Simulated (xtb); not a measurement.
xtb input (GFN1-xTB):

```bash
xtb mol.xyz --gfn 1 --sp --chrg 0 --uhf 1
```
mol.xyz:
```
3

Sc     0.36400093     0.17701322     0.11925598
F     -0.64800757     0.96453626    -1.19564699
F     -0.20132794    -1.37756711     0.91738304
```

Output:

```
-----------------------------------------------------------
     |                   =====================                   |
     |                           x T B                           |
     |                   =====================                   |
     |                         S. Grimme                         |
     |          Mulliken Center for Theoretical Chemistry        |
     |                    University of Bonn                     |
      -----------------------------------------------------------

   xtb is free software: you can redistribute it and/or modify it under
   the terms of the GNU Lesser General Public License as published by
   the Free Software Foundation, either version 3 of the License, or
   (at your option) any later version.

   xtb is distributed in the hope that it will be useful,
   but WITHOUT ANY WARRANTY; without even the implied warranty of
   MERCHANTABILITY or FITNESS FOR A PARTICULAR PURPOSE.  See the
   GNU Lesser General Public License for more details.

   Cite this work as:
   * C. Bannwarth, E. Caldeweyher, S. Ehlert, A. Hansen, P. Pracht,
     J. Seibert, S. Spicher, S. Grimme, WIREs Comput. Mol. Sci., 2020, 11,
     e01493. DOI: 10.1002/wcms.1493

   for GFN2-xTB:
   * C. Bannwarth, S. Ehlert and S. Grimme., J. Chem. Theory Comput., 2019,
     15, 1652-1671. DOI: 10.1021/acs.jctc.8b01176
   for GFN1-xTB:
   * S. Grimme, C. Bannwarth, P. Shushkov, J. Chem. Theory Comput., 2017,
     13, 1989-2009. DOI: 10.1021/acs.jctc.7b00118
   for GFN0-xTB:
   * P. Pracht, E. Caldeweyher, S. Ehlert, S. Grimme, ChemRxiv, 2019, preprint.
     DOI: 10.26434/chemrxiv.8326202.v1
   for GFN-FF:
   * S. Spicher and S. Grimme, Angew. Chem. Int. Ed., 2020, 59, 15665-15673.
     DOI: 10.1002/anie.202004239

   for ALPB and GBSA implicit solvation:
   * S. Ehlert, M. Stahn, S. Spicher, S. Grimme, J. Chem. Theory Comput.,
     2021, 17, 4250-4261. DOI: 10.1021/acs.jctc.1c00471

   for ddCOSMO and CPCM-X implicit solvation:
   * M. Stahn, S. Ehlert, S. Grimme, J. Phys. Chem. A,
     2023, XX, XXXX-XXXX. DOI: 10.1021/acs.jpca.3c04382

   for DFT-D4:
   * E. Caldeweyher, C. Bannwarth and S. Grimme, J. Chem. Phys., 2017,
     147, 034112. DOI: 10.1063/1.4993215
   * E. Caldeweyher, S. Ehlert, A. Hansen, H. Neugebauer, S. Spicher,
     C. Bannwarth and S. Grimme, J. Chem. Phys., 2019, 150, 154122.
     DOI: 10.1063/1.5090222
   * E. Caldeweyher, J.-M. Mewes, S. Ehlert and S. Grimme, Phys. Chem. Chem. Phys.
     2020, 22, 8499-8512. DOI: 10.1039/D0CP00502A

   for sTDA-xTB:
   * S. Grimme and C. Bannwarth, J. Chem. Phys., 2016, 145, 054103.
     DOI: 10.1063/1.4959605

   in the mass-spec context:
   * V. Asgeirsson, C. Bauer and S. Grimme, Chem. Sci., 2017, 8, 4879.
[...]
   *** convergence criteria satisfied after 30 iterations ***

         #    Occupation            Energy/Eh            Energy/eV
      -------------------------------------------------------------
         1        2.0000           -0.8633602             -23.4932
       ...           ...                  ...                  ...
         3        2.0000           -0.5965361             -16.2326
         4        2.0000           -0.5470705             -14.8865
         5        2.0000           -0.5418916             -14.7456
         6        2.0000           -0.5350290             -14.5589
         7        2.0000           -0.5325445             -14.4913
         8        2.0000           -0.5317603             -14.4699
         9        1.0000           -0.4185833             -11.3902 (HOMO)
        10                         -0.3858552             -10.4997 (LUMO)
        11                         -0.3855030             -10.4901
        12                         -0.3840590             -10.4508
        13                         -0.3771408             -10.2625
        14                         -0.3510036              -9.5513
       ...                                ...                  ...
        17                          0.0789727               2.1490
      -------------------------------------------------------------
                  HL-Gap            0.0327282 Eh            0.8906 eV
             Fermi-level           -0.4388405 Eh          -11.9415 eV

 SCC (total)                   0 d,  0 h,  0 min,  0.003 sec
 SCC setup                      ...        0 min,  0.000 sec (  2.374%)
 Dispersion                     ...        0 min,  0.000 sec (  0.839%)
 classical contributions        ...        0 min,  0.000 sec (  0.505%)
 integral evaluation            ...        0 min,  0.001 sec ( 17.365%)
 iterations                     ...        0 min,  0.002 sec ( 58.799%)
 molecular gradient             ...        0 min,  0.001 sec ( 17.737%)
 printout                       ...        0 min,  0.000 sec (  2.150%)

         :::::::::::::::::::::::::::::::::::::::::::::::::::::
         ::                     SUMMARY                     ::
         :::::::::::::::::::::::::::::::::::::::::::::::::::::
         :: total energy             -11.340616990942 Eh    ::
         :: gradient norm              0.011725345109 Eh/a0 ::
         :: HOMO-LUMO gap              0.890578725091 eV    ::
         ::.................................................::
         :: SCC energy               -11.346519733927 Eh    ::
         :: -> electrostatic           0.081046762641 Eh    ::
         :: repulsion energy           0.006226379965 Eh    ::
         :: dispersion energy         -0.000323636979 Eh    ::
         :: halogen bond corr.         0.000000000000 Eh    ::
         :: add. restraining           0.000000000000 Eh    ::
         :: total charge              -0.000000000818 e     ::
         :::::::::::::::::::::::::::::::::::::::::::::::::::::

           -------------------------------------------------
          |                Property Printout                |
Note: The following floating-point exceptions are signalling: IEEE_UNDERFLOW_FLAG IEEE_DENORMAL
normal termination of xtb
           -------------------------------------------------

    * Orbital Energies and Occupations

         #    Occupation            Energy/Eh            Energy/eV
      -------------------------------------------------------------
         1        2.0000           -0.8633602             -23.4932
         2        2.0000           -0.8526538             -23.2019
         3        2.0000           -0.5965361             -16.2326
         4        2.0000           -0.5470705             -14.8865
         5        2.0000           -0.5418916             -14.7456
         6        2.0000           -0.5350290             -14.5589
         7        2.0000           -0.5325445             -14.4913
         8        2.0000           -0.5317603             -14.4699
         9        1.0000           -0.4185833             -11.3902 (HOMO)
        10                         -0.3858552             -10.4997 (LUMO)
        11                         -0.3855030             -10.4901
        12                         -0.3840590             -10.4508
        13                         -0.3771408             -10.2625
        14                         -0.3510036              -9.5513
        15                         -0.1838613              -5.0031
        16                         -0.0503538              -1.3702
        17                          0.0789727               2.1490
      -------------------------------------------------------------
                  HL-Gap            0.0327282 Eh            0.8906 eV
             Fermi-level           -0.4388405 Eh          -11.9415 eV

  Mulliken/CM5 charges         n(s)   n(p)   n(d)
     1Sc    0.64415  0.94567   1.247  0.691  0.418
     2F    -0.32207 -0.47284   1.749  5.573  0.000
     3F    -0.32207 -0.47284   1.749  5.573  0.000

Wiberg/Mayer (AO) data.
largest (>0.10) Wiberg bond orders for each atom

 ---------------------------------------------------------------------------
     #   Z sym  total        # sym  WBO       # sym  WBO       # sym  WBO
 ---------------------------------------------------------------------------
     1  21 Sc   1.997 --     3 F    0.998     2 F    0.998
     2   9 F    1.137 --     1 Sc   0.998     3 F    0.139
     3   9 F    1.137 --     1 Sc   0.998     2 F    0.139
 ---------------------------------------------------------------------------

Topologies differ in total number of bonds
Writing topology from bond orders to xtbtopo.mol

 dipole moment from electron density (au)
     X       Y       Z
   0.9818   0.4775   0.3217  total (Debye):    2.893

           -------------------------------------------------
          | TOTAL ENERGY              -11.340616990942 Eh   |
          | GRADIENT NORM               0.011725345109 Eh/α |
          | HOMO-LUMO GAP               0.890578725091 eV   |
           -------------------------------------------------

------------------------------------------------------------------------
------------------------------------------------------------------------
 total:
 SCF:
```
